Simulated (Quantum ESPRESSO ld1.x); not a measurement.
Q: These are the eigenvalues of the occupied orbitals of an atom or ion with whole-number occupations (hartree). Calculated with ld1.x of Quantum ESPRESSO 7.5: non-relativistic Kohn-Sham, PBEsol, spin-unpolarised, spherical densities, point nucleus.

1s: -4218.22
2s: -749.100
2p: -726.680
3s: -199.909
3p: -188.784
3d: -167.975
4s: -59.0882
4p: -53.8333
4d: -44.0003
4f: -30.2942
5s: -20.0448
5p: -17.8826
5d: -14.0141
5f: -9.24012
6s: -9.02827
6p: -8.18966

Which element is it, and in what charge state? The configuration may be excited.

A: Z = 98, californium, charge +14: Cf14+ in [Hg] 5f3 6p1. The list shows which subshells hold electrons but not how many an open one holds; the 1s level, -4218.2 hartree, gives Z - s = 91.9 by -(Z - s)^2/2, which with screening narrows Z to a few neighbours, and the depths of the outer levels then fix element, charge and occupations together.

Run time: the calculation behind this needed 1.2 s of wall time on one thread (processor not recorded).
